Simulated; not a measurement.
Values are calculated unless marked as measured or tabulated.
All-electron atom: Cd in [Kr] 4d10 5s2.

Code: a radial shooting solver on a logarithmic mesh with Libxc functionals. Model: scalar-relativistic Kohn-Sham, exchange-only B88, spin-polarised, spherical densities, point nucleus.

Energy parts (eV):
total: -152188.520
kinetic: 158430.689
electron-nucleus: -368071.209
Hartree: 61599.768
exchange: -4147.769

Orbitals (lengths in bohr, moments of r in powers of bohr):
| orbital | occ. | eigenvalue (eV) | <1/r> |
|---|---|---|---|
| 1s | 2 | -26529.22 | 50.64 |
| 2s | 2 | -3937.715 | 11.52 |
| 2p | 6 | -3533.480 | 11.11 |
| 3s | 2 | -732.7936 | 4.062 |
| 3p | 6 | -600.2200 | 3.869 |
| 3d | 10 | -392.6524 | 3.642 |
| 4s | 2 | -104.8463 | 1.574 |
| 4p | 6 | -65.8920 | 1.417 |
| 4d | 10 | -10.7064 | 1.050 |
| 5s | 2 | -4.9825 | 0.4367 |

The highest occupied level is 5s at -4.983 eV. The density falls to 0.001 e/bohr^3 at r = 4.42 bohr. Summed over all electrons, <r^2> = 51.60 bohr^2, which gives a Langevin (diamagnetic) susceptibility term of -40.9 x 10^-6 cm^3/mol.

The calculation behind this needed 0.26 s (wall time) on one thread (processor not recorded).
